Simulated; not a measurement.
Ideal-gas functions of CH5FOSi, SMILES `OC[SiH2]F` at 500 K and 1 bar, from a frequency run at PBE0-D4/def2-TZVP.

Molar mass 80.13 g/mol, point group C1 (symmetry number 1), electronic degeneracy 1, moments of inertia 48.592, 129.831, 160.336 u Å². Harmonic wavenumbers (cm⁻¹, unscaled): 83, 178, 287, 356, 568, 654, 727, 803, 852, 926, 958, 1070, 1159, 1294, 1386, 1455, 2227, 2248, 3003, 3084, 3855.

Use S(trans) = R[1.5 ln M + 2.5 ln T − 1.1517]; rotational temperatures θ = 24.2544 K / I; S(rot) = R[ln(√π/σ · √(T³/θAθBθC)) + 1.5]; for each mode x = 1.438777 ν̃/T, S = R[x/(eˣ − 1) − ln(1 − e⁻ˣ)] and H = RT x/(eˣ − 1); 1 cm⁻¹ = 0.0119627 kJ/mol; R = 8.31446 J/(mol·K).

Problem. By hand: the entropy, in J/(mol·K).

Solution. Translation 174.3. Rotation: θ = 0.4991, 0.1868, 0.1513 K, giving 112.5. Vibration, mode by mode: 20.24, 13.97, 10.14, 8.47, 5.10, 4.18, 3.54, 2.98, 2.67, 2.26, 2.10, 1.63, 1.33, 0.97, 0.78, 0.66, 0.10, 0.10, 0.01, 0.01, 0.00, in all 81.2. Electronic 0.0. Sum 368.0 J/(mol·K).

Problem. By hand: H − E and G − E in kJ/mol, counted from the electronic energy.

Solution. Zero-point energy ½ × 27173 × 0.0119627 = 162.5; thermal vibration 22.0; translation, rotation and pV give 4 RT = 16.6. H − E = 201.1 kJ/mol, and G − E = 201.1 − 500 × 368.0/1000 = 17.1 kJ/mol.

Vibration gives 22 % of the entropy, 20.2 J/(mol·K) of it from the mode under 150 cm⁻¹: soft modes count most, and the harmonic formula is weakest for them. The sum counts one conformer and one mirror image; others add a mixing term.

Wall-clock times of runs on this molecule (9 atoms): PBE0-D4/def2-TZVP relaxation, 35 s; PBE0-D4/def2-TZVP vibrational analysis, 2.2 min. They ran on 2 threads of Arm Neoverse V1. The hosts were shared, and the program was a development build.
